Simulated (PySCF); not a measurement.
Isomers of C4H6ClFO, one GFN2-xTB conformer each. Single-point energies are computed at PBE0/pcSseg-1 (PySCF, gas phase, no added dispersion term), electronic only.

**Question.** Rank them by PBE0/pcSseg-1 energy, lowest first (kcal/mol).
A. `[F:1][C@@H:2]([Cl:3])[C@@H:4]1[CH2:5][CH2:6][O:7]1` with F1–C2–C4–C5 -176°
B. `[CH3:1][C:2]([CH3:3])([F:4])[C:5](=[O:6])[Cl:7]` with C1–C2–C5–O6 85°
C. `[CH3:1][CH2:2][C@H:3]([F:4])[C:5](=[O:6])[Cl:7]` with C1–C2–C3–F4 -167°, C2–C3–C5–O6 -84°
D. `[CH3:1][C@H:2]([CH2:3][F:4])[C:5](=[O:6])[Cl:7]` with C1–C2–C3–F4 167°, C1–C2–C5–O6 96°
E. `[O:1]=[CH:2][C@@H:3]([CH2:4][F:5])[CH2:6][Cl:7]` with O1–C2–C3–C4 -130°, C2–C3–C4–F5 -62°, C2–C3–C6–Cl7 172°

**Answer.** B (0.0), D (3.6), C (4.8), E (17.4), A (33.3).

As drawn, the lowest has a C=O bond, which the highest lacks; the highest has a four-membered ring, which the lowest lacks. Neighbours under 2.5 kcal/mol apart (C[C@H](CF)C(=O)Cl and CC[C@H](F)C(=O)Cl) can change places with a better method, another conformer or zero-point energy. GFN2-xTB itself gives, in the same order: 0.0, 0.0, 3.4, 16.8, 18.1. GFN2-xTB puts C[C@H](CF)C(=O)Cl lowest instead; measured from each level's own lowest isomer, the values differ by up to 15.2 kcal/mol (F[C@@H](Cl)[C@@H]1CCO1: 18.1 against 33.3).

**Question.** Which frontier levels, dipoles and rotational constants go with these structures?

**Answer.** 
```
                SMILES  HOMO (eV, PBE0/pcSseg-1)  LUMO (eV)  dipole (D)      A, B, C (MHz)
       CC(C)(F)C(=O)Cl                     -8.59      -1.33        2.57   3075, 1771, 1477
     C[C@H](CF)C(=O)Cl                     -8.67      -1.16        3.62   3141, 1398, 1205
     CC[C@H](F)C(=O)Cl                     -8.64      -1.43        2.53   2960, 1632, 1281
      O=C[C@@H](CF)CCl                     -7.86      -1.19        0.71  2528, 1441, 958.6
F[C@@H](Cl)[C@@H]1CCO1                     -7.75       0.58        2.90   3919, 1521, 1165
```

Cost: 5 timed runs behind this (PBE0/pcSseg-1 NMR shielding; inputs of 13 atoms) needed 14 to 58 s of wall time each (median 22 s), on one thread of Arm Neoverse N1 or Intel Xeon 6975P-C (where recorded). Some hosts were shared, so the times are rough.
